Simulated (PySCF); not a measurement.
Structure problem from calculated spectra and properties.

Formula: C6H12N2.

| Property | Result |
| --- | --- |
| Dipole | 1.99 D [PBE0/pcSseg-1] |
| 13C NMR | chemical shifts (computed TMS as zero) by class: 125.0 (1 C), 49.6 (1 C), 35.4 (1 C), 18.3 (1 C), 13.2 (2 C) ppm [GIAO PBE0/pcSseg-1] |
| 1H NMR | chemical shifts (computed TMS as zero) by class: 6.14 (1 H), 3.17 (3 H), 2.74 (1 H), 2.20 (3 H), 0.87 (2 H), 0.72 (2 H) ppm [GIAO PBE0/pcSseg-1] |
| Rotational structure | rotational constants A, B, C: 2.801, 1.806, 1.174 GHz [GFN2-xTB] |
| NMR, other nuclei | isotropic shieldings of nuclei other than C and H, by class: -124 (1 N), 134 (1 N) ppm [GIAO PBE0/pcSseg-1] |

Gas-phase values; electronic properties from PySCF, density fitting. Levels stand in brackets. The structure is a single GFN2-xTB conformer in the gas phase; no vibrational or solvent corrections. GFN2-xTB frequencies show an imaginary mode (80i cm⁻¹), so this geometry is no minimum at that level. Each NMR value is the plain mean over a class of atoms that symmetry, rotation or inversion makes alike.

**Question.** What is the compound? Reason from the data.

**Answer.** Numbering: `[CH3:1]/[CH:2]=[N:3]\[N:4]([CH3:5])[CH:6]1[CH2:7][CH2:8]1`. Its formula, C6H12N2, gives 2 degrees of unsaturation: 1 ring and 1 π bond in the structure found. 6 carbons fall into 5 classes; from least to most shielded: C=N carbon [C2] (125.0 ppm), N-methyl carbon [C5] (49.6 ppm), ring sp3 carbon bound to nitrogen [C6] (35.4 ppm), methyl carbon [C1] (18.3 ppm), three-membered-ring carbon [C7/C8] (13.2 ppm, 2 C, up to 4.5 ppm apart in this geometry). Hydrogen classes from least to most shielded: 1 H on a C=N carbon, C2 (6.14 ppm), 3 H on an N-methyl carbon, C5 (3.17 ppm), 1 H on an sp3 carbon bound to nitrogen, C6 (2.74 ppm), 3 H on a methyl carbon, C1 (2.20 ppm, a mean of values up to 1.4 ppm apart in this geometry), 2 H on 2 three-membered-ring carbons, C7/C8 (0.87 ppm), 2 H on 2 three-membered-ring carbons, C7/C8 (0.72 ppm). The other shieldings belong to: -124 ppm, C=N nitrogen [N3]; 134 ppm, nitrogen bonded to 2 C and N [N4]. The optimised geometry has point group C1 and is an asymmetric top. Structure: `C/C=N\N(C)C1CC1`. Computed isomers that give other values at the same levels: `C=CCN(C)/N=C\C` (13C chemical shifts (computed TMS as zero) by class: 149.8 (1 C), 122.5 (1 C), 120.0 (1 C), 57.6 (1 C), 49.6 (1 C), 18.6 (1 C) ppm); `C=CCN(CC)N=C` (13C chemical shifts (computed TMS as zero) by class: 145.6 (1 C), 123.8 (1 C), 107.7 (1 C), 64.8 (1 C), 37.0 (1 C), 8.4 (1 C) ppm); `C=CCN(N)C1CC1` (13C chemical shifts (computed TMS as zero) by class: 146.9 (1 C), 118.4 (1 C), 65.1 (1 C), 45.9 (1 C), 8.9 (2 C) ppm). The assignments are read from this structure; whether some other isomer fits the data as well wasn't checked.

The values belong to the conformer `[CH3:1]/[CH:2]=[N:3]\[N:4]([CH3:5])[CH:6]1[CH2:7][CH2:8]1`: C2–N3–N4–C5 166°, N3–N4–C6–C7 -162°.

Run times: 4 timed runs behind this (PBE0/pcSseg-1 NMR shielding; inputs of 20 atoms) took 29 to 77 s of wall time each, on one thread of Arm Neoverse V1 (where recorded). Some hosts were shared with other jobs, which can slow a run.
